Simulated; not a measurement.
A set of 12 reactions (isomerisation), with CCSD(T)/CBS values in kJ/mol:

```
                                        reaction      ΔE
                    `CC1C=NCO1` → `C/C=N/C(C)=O`   -41.8
                `CN(C)[Si]Cl` → `C/C=N\[SiH2]Cl`   -25.9
  `O[SiH2]O[SiH](Cl)Cl` → `O[SiH2][Si](O)(Cl)Cl`   140.4
  `O[SiH2]O[SiH](Cl)Cl` → `O[Si](O)(Cl)[SiH2]Cl`   121.9
                           `NC1=CSC1` → `C#CSCN`    71.9
    `C#[C][AlH][GeH3]` → `[GeH3][Al]1[CH]=[CH]1`    36.2
                `CC(C)O[Si]F` → `C=C[Si](C)(O)F`  -117.5
                   `C=CS[SiH2]N` → `C=NCS[SiH3]`   137.0
   `C[SiH](O)O[SiH](O)O` → `CO[Si](O)(O)O[SiH3]`   108.1
`O[SiH2][SiH](O)[SiH3]` → `O[SiH2][SiH2]O[SiH3]`  -101.7
   `O=[C]1[CH2][Al]1[OH]` → `C=[C]1[O][Al]1[OH]`   -82.1
   `[SiH3][B]1[O][GeH2]1` → `[GeH3][B]1O[SiH2]1`   -14.9
```

Gas-phase electronic energies from the program, PBE0-D4/def2-TZVP geometries. CCSD(T)/CBS is the MP2 limit (def2-TZVPP, def2-QZVPP) plus CCSD(T) − MP2 in def2-TZVPP, frozen cores. Double bonds are as drawn, so ΔE can hold a change between cis and trans. DFT in def2-TZVPP. B3LYP here is the variant with VWN-RPA as its local correlation; programs differ in this. For Ge outer-core shells are correlated without core-valence functions, which leaves a few kJ/mol of doubt a bond. Scalar relativity is left out up to krypton. Each species was taken in one conformer, which may not be the lowest.

Problem. Give the mean, mean absolute and largest difference (level minus CCSD(T)/CBS, kJ/mol) for: r2SCAN-D4, PBE0-D4, B3LYP-D4, ωB97X-V, ωB97M-V, B2PLYP, PBE, r2SCAN, PBE0, HF/def2-TZVPP, MP2/def2-TZVPP, SCS-MP2/def2-QZVPP, MP2/CBS(def2), CCSD/CBS(def2). (Best estimate.)

Solution. The program gave:
| level | mean | mean absolute | largest |
| --- | --- | --- | --- |
| r2SCAN-D4 | -2.1 | 7.6 | -18.8 |
| PBE0-D4 | 0.0 | 12.1 | -25.3 |
| B3LYP-D4 | -1.9 | 6.4 | -18.0 |
| ωB97X-V | -1.7 | 6.9 | 13.7 |
| ωB97M-V | 0.9 | 4.5 | 15.3 |
| B2PLYP | -1.3 | 5.2 | -15.8 |
| PBE | 0.2 | 17.8 | 33.1 |
| r2SCAN | -2.1 | 7.8 | -18.9 |
| PBE0 | -0.1 | 11.9 | -25.4 |
| HF/def2-TZVPP | -8.0 | 19.0 | -35.1 |
| MP2/def2-TZVPP | 0.5 | 3.0 | 8.2 |
| SCS-MP2/def2-QZVPP | -1.0 | 6.2 | -13.1 |
| MP2/CBS(def2) | 0.8 | 4.3 | 8.7 |
| CCSD/CBS(def2) | -0.8 | 2.8 | -8.1 |

The largest T1 diagnostic in the set is 0.021, for `O=[C]1[CH2][Al]1[OH]` (customary mark 0.02).

CCSD(T)/CBS is a level of theory with its own doubt, and the functionals carry their triple-zeta basis error, so these figures describe this set and don't rank the functionals.

Wall-clock times of runs on species here (8 to 15 atoms): PBE0-D4/def2-TZVPP single point (23 runs), 0.95 to 8.5 s each on 2 to 4 threads, plus one NVIDIA H100 GPU for 6 of the runs; wB97X-V/def2-TZVPP single point (23 runs), 2 to 19 s each on 2 to 4 threads, plus one NVIDIA H100 GPU for 6 of the runs; MP2/def2-QZVPP single point (23 runs), 3 to 83 s each on 2 to 4 threads, plus one NVIDIA H100 GPU for 6 of the runs; PBE0-D4/def2-TZVP vibrational analysis (10 runs), 2.3 to 4 min each on 2 to 4 threads. They ran on various AMD EPYC, Arm Neoverse and Intel Xeon processors (where recorded). Some hosts and some GPUs were shared, and the program was a development build.
